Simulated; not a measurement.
Species: the gadolinium ion Gd46+. Configuration: [Ar]. Method: Dirac Kohn-Sham, XLYP, spin-unpolarised, spherical densities, finite nucleus; Fermi nuclear charge, rms radius 5.1569 fm; computed with a radial shooting solver on a logarithmic mesh with Libxc functionals.

Normalised radial functions P(r) = r R(r) (large component), r in bohr:

r,1s1/2,3p1/2
0.002327,2.5130,0.0512
0.002582,2.7106,0.0585
0.002888,2.9349,0.0677
0.003205,3.1533,0.0777
0.003585,3.3982,0.0902
0.004009,3.6516,0.1049
0.004449,3.8927,0.1208
0.004976,4.1558,0.1409
0.005521,4.4003,0.1625
0.006176,4.6599,0.1897
0.006853,4.8930,0.2189
0.007665,5.1300,0.2553
0.008573,5.3457,0.2975
0.009513,5.5204,0.3425
0.01064,5.6732,0.3978
0.01181,5.7751,0.4559
0.01321,5.8338,0.5264
0.01465,5.8340,0.5994
0.01639,5.7691,0.6859
0.01833,5.6314,0.7802
0.02034,5.4357,0.8736
0.02275,5.1520,0.9788
0.02525,4.8239,1.0780
0.02824,4.4085,1.1827
0.03133,3.9753,1.2730
0.03505,3.4728,1.3563
0.0392,2.9517,1.4165
0.04349,2.4696,1.4430
0.04865,1.9724,1.4295
0.05398,1.5474,1.3682
0.06038,1.1442,1.2398
0.067,0.8291,1.0554
0.07494,0.5573,0.7822
0.08382,0.3535,0.4328
0.093,0.2186,0.0478
0.104,0.1216,-0.4154
0.1154,0.0656,-0.8677
0.1291,0.0310,-1.3458
0.1433,0.0141,-1.7469
0.1602,0.0055,-2.0941
0.1792,0.0019,-2.3178
0.1989,0.0006,-2.3934
0.2224,0.0002,-2.3259
0.2468,0.0000,-2.1371
0.2761,0.0000,-1.8295
0.3063,0.0000,-1.4874
0.3426,0.0000,-1.1074
0.3832,0.0000,-0.7605
0.4252,0.0000,-0.4958
0.4756,0.0000,-0.2851
0.5278,0.0000,-0.1552
0.5903,0.0000,-0.0722
0.655,0.0000,-0.0317
0.7326,0.0000,-0.0114

1s1/2: eigenvalue -52980 eV, 0 radial nodes, <r> = 0.0219 bohr, 90 % of the charge inside 0.0396 bohr. 3p1/2: eigenvalue -4111.8 eV, 1 radial node at r = 0.0941 bohr, <r> = 0.214 bohr, 90 % of the charge inside 0.318 bohr.

The run behind this needed 0.08 s of wall time on one thread of Arm Neoverse N1. The host was shared with other jobs.
